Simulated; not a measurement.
Values are calculated unless marked as measured or tabulated.
Lr81+, 22 electrons, occupied as [Ar] 3d4 (the NIST ground configuration). Level of theory: non-relativistic Kohn-Sham, TPSS, spin-polarised, spherical densities, point nucleus; open shells are filled with parallel spins first (spin-orbit coupling, left out, can overturn this in heavy ions); meta-GGA in the generalised Kohn-Sham scheme; relativity is left out, which matters for an element this heavy (a radial shooting solver on a logarithmic mesh with Libxc functionals).

Unscreened Slater integrals over Kohn-Sham orbitals (cm^-1). They are taken over the spin-up orbitals.

integral,value
"F0(3d,3d)",1715400
"F2(3d,3d)",895460
"F4(3d,3d)",581430
"F0(3d,3p)",1553400
"F2(3d,3p)",738370
"G1(3d,3p)",740730
"G3(3d,3p)",508670
"F0(3d,3s)",1493400
"G2(3d,3s)",515710
"F0(3d,2p)",2147200
"F2(3d,2p)",701360
"G1(3d,2p)",680720
"G3(3d,2p)",395020
"F0(3p,3p)",1460500
"F2(3p,3p)",735020
"F0(3p,3s)",1411100
"G1(3p,3s)",891000
"F0(3p,2p)",1921700
"F2(3p,2p)",504560
"G0(3p,2p)",195550
"G2(3p,2p)",219430
"F0(3s,3s)",1371600
"F0(3s,2p)",1796900
"G1(3s,2p)",188030
"F0(2p,2p)",3901800
"F2(2p,2p)",1876200

Derived for the open shells (J is the average intra-shell exchange parameter used in DFT+U). 3d: Racah B = F2/49 - 5 F4/441 = 11680 cm^-1, C = 35 F4/441 = 46150 cm^-1, C/B = 3.95, F4/F2 = 0.649, J = (F2 + F4)/14 = 105500 cm^-1.

Cost: the calculation behind this took 0.1 s of wall time on one thread (processor not recorded).
